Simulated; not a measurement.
Reaction (redistribution): `O[SiH2][CH2][ZnH]` + `Cl[SiH2]OC1CO1` → `O[SiH2]O[SiH2]Cl` + `[ZnH][CH2]C1CO1`

Computed with an electronic-structure code on PBE0-D4/def2-TZVP structures; ΔE is electronic, products minus reactants. CCSD(T)/CBS is the MP2 limit (def2-TZVPP, def2-QZVPP) plus CCSD(T) − MP2 in def2-TZVPP, frozen cores. Functionals use def2-TZVPP. Scalar relativity is left out up to krypton. Each species was taken in one conformer, which may not be the lowest.

| level | ΔE (kcal/mol) |
| --- | --- |
| PBE0-D4 | -29.7 |
| ωB97X-V | -31.0 |
| r2SCAN | -30.8 |
| CCSD/CBS(def2) | -33.5 |

**Question.** What does CCSD(T)/CBS give? (Estimate.)

**Answer.** Computed: -33.2 kcal/mol. The listed levels differ from it by 3.5, 2.2, 2.4, -0.3 kcal/mol.

Largest T1 diagnostic among the species: 0.014.

From PBE to PBE0 (25 % exact exchange), in def2-TZVPP and without D4, ΔE moves by −1.3 kcal/mol.

CCSD(T)/CBS has its own doubt, a few kJ/mol, so smaller differences from it don't rank the levels.

Wall times of runs on species here: CCSD(T)/def2-TZVPP single point (2 runs), 2.7 to 5 min each. They ran on 4 threads of Arm Neoverse V1 (where recorded). Some shared hosts; development build.
